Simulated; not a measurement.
A set of 12 reactions (isomerisation), with CCSD(T)/CBS values in kJ/mol:

| reaction | ΔE |
| --- | --- |
| `CC1=C(N)C1` → `CCC1=NC1` | -43.7 |
| `C[C@@H]1O[C@]1(N)F` → `C/N=C(\F)OC` | -20.3 |
| `N=C[SiH2][GeH2][F]` → `N[C]1(F)[SiH2][GeH2]1` | 173.0 |
| `CN1C[SiH]1F` → `CN1[SiH2]C1F` | 208.2 |
| `C=C(Cl)[SiH2]C` → `C/C(Cl)=C\[SiH3]` | 29.6 |
| `FC[SiH2][InH2]` → `[CH3][In]([F])[SiH3]` | -192.2 |
| `C/C=C/CO` → `C=C(C)CO` | -3.4 |
| `O[SiH](O)[SiH2]F` → `O[SiH2]O[SiH2]F` | -150.9 |
| `O[SiH2][NH][GeH3]` → `N[SiH2][GeH2][OH]` | 88.5 |
| `O=C[SiH]([SiH3])S` → `O=C([SiH3])[SiH2]S` | 21.3 |
| `N=C1OC1([SiH3])Cl` → `O[SiH](Cl)C1=CN1` | -189.3 |
| `CC([SiH3])Br` → `C[SiH](C)Br` | -208.7 |

Computed with an electronic-structure code on PBE0-D4/def2-TZVP structures; ΔE is electronic, products minus reactants. CCSD(T)/CBS is the MP2 limit (def2-TZVPP, def2-QZVPP) plus CCSD(T) − MP2 in def2-TZVPP, frozen cores. Double bonds are as drawn, so ΔE can hold a change between cis and trans. DFT in def2-TZVPP. def2 core potentials past Kr. For Br, Ge, In outer-core shells are correlated without core-valence functions, which leaves a few kJ/mol of doubt a bond. Scalar relativity is left out up to krypton. One conformer a species, not always the lowest.

(1) Give the mean, mean absolute and largest difference (level minus CCSD(T)/CBS, kJ/mol) for: r2SCAN-D4, PBE0-D4, ωB97X-V, ωB97M-V, B2PLYP, PBE, r2SCAN, HF/def2-TZVPP, MP2/def2-TZVPP, SCS-MP2/def2-TZVPP, CCSD(T)/def2-TZVPP, HF/def2-QZVPP, MP2/def2-QZVPP, SCS-MP2/def2-QZVPP. (Best estimate.)

The largest T1 diagnostic in the set is 0.016, for `O=C([SiH3])[SiH2]S` (customary mark 0.02).

CCSD(T)/CBS is a level of theory with its own doubt, and the functionals carry their triple-zeta basis error, so these figures describe this set and don't rank the functionals.

Answers

(1) Computed: 
```
             level  mean  mean absolute  largest
         r2SCAN-D4   1.3            8.6     27.9
           PBE0-D4   3.2           12.7     29.4
           ωB97X-V   3.0            6.8     28.2
           ωB97M-V   1.4            5.2     18.6
            B2PLYP   0.8            4.8     16.7
               PBE   3.4           16.0     45.6
            r2SCAN   1.3            8.6     27.8
     HF/def2-TZVPP   1.9           12.4     48.9
    MP2/def2-TZVPP  -0.1            3.7     -8.5
SCS-MP2/def2-TZVPP   0.9            6.2     17.5
CCSD(T)/def2-TZVPP   1.8            4.6     14.3
     HF/def2-QZVPP   1.7           13.2     51.4
    MP2/def2-QZVPP  -1.3            5.1    -13.1
SCS-MP2/def2-QZVPP  -0.1            5.1     14.6
```

Wall times of runs on species here (10 to 13 atoms): PBE0-D4/def2-TZVPP single point (24 runs), 1.6 to 4.4 s each; B97M-V/def2-TZVPP single point (20 runs), 3.5 to 12 s each; wB97X-V/def2-TZVPP single point (24 runs), 3.5 to 11 s each; MP2/def2-QZVPP single point (24 runs), 8.5 to 36 s each; PBE0-D4/def2-TZVP relaxation (24 runs), 16 s to 2.2 min each; CCSD(T)/def2-TZVPP single point (24 runs), 38 s to 5.6 min each. They ran on 4 threads of various Arm Neoverse and Intel Xeon processors (where recorded). Some hosts were shared, and the program was a development build.
